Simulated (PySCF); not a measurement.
# Reproducing measurements on phosphorus tribromide

**What was measured.**

From NIST CCCBDB Release 22 (SRD 101), experimental dipoles, for the gas: dipole moment 0.61 D.

The results are set against them at the end.

Compound: phosphorus tribromide, PBr₃.
SMILES with atom numbers: `[Br:1][P:2]([Br:3])[Br:4]`

Geometry (PBE0-D3(BJ)/def2-TZVP, Å), atoms numbered from 1 in this order:
```xyz
4
PBr3 angstrom
Br    -1.314    0.411    1.439
P      0.059    0.690   -0.286
Br     1.929   -0.228    0.490
Br    -0.661   -0.890   -1.675
```

Runs made with PySCF (gas phase, on this PBE0-D3(BJ)/def2-TZVP geometry; no spin–orbit coupling):

```tsv
level	job	basis functions	wall time
PBE0-D3(BJ)/def2-TZVP, grid level 2	geometry optimisation from a GFN2-xTB start shaken at random	181	2.0 min
B97-2/pcSseg-2	shieldings	232	33 s
KT3/pcSseg-2	shieldings	232	31 s
PBE0/pcSseg-2	shieldings, charges and field gradients	232	35 s
wB97X-D/pcSseg-2	shieldings	232	48 s
CAM-B3LYP/aug-cc-pVTZ	10 singlets by full TDDFT, 4 Tamm–Dancoff triplets, polarisability	227	53 s
PBE0/aug-cc-pVTZ	10 singlets by full TDDFT, 4 Tamm–Dancoff triplets, polarisability, dynamic polarisability	227	52 s
wB97X-D/aug-cc-pVTZ	10 singlets by full TDDFT, 4 Tamm–Dancoff triplets, polarisability, ΔSCF ions	227	3.8 min
```

Hardware: one thread, Arm Neoverse V2 (aarch64), no GPU, shared host.

**Comparison with experiment**

**Dipole moment.** Measured: 0.61 D (NIST CCCBDB Release 22 (SRD 101), experimental dipoles).

| level | computed (D) | computed − measured (D) | % (from the printed values) |
| --- | --- | --- | --- |
| PBE0-D3(BJ)/def2-TZVP | 0.34 | -0.27 | -44 |
| B97-2/pcSseg-2 | 0.42 | -0.19 | -31 |
| KT3/pcSseg-2 | 0.36 | -0.25 | -41 |
| PBE0/pcSseg-2 | 0.41 | -0.20 | -33 |
| wB97X-D/pcSseg-2 | 0.41 | -0.20 | -33 |
| CAM-B3LYP/aug-cc-pVTZ | 0.43 | -0.18 | -30 |
| PBE0/aug-cc-pVTZ | 0.36 | -0.25 | -41 |
| wB97X-D/aug-cc-pVTZ | 0.34 | -0.27 | -44 |

All 8 levels lie below the measurement. The computed dipoles belong to one fixed geometry; measured ones are averaged over vibrations unless marked μe. Magnitudes are compared, not signs.

No measured geometry was used, and the causes of the misses weren't examined.
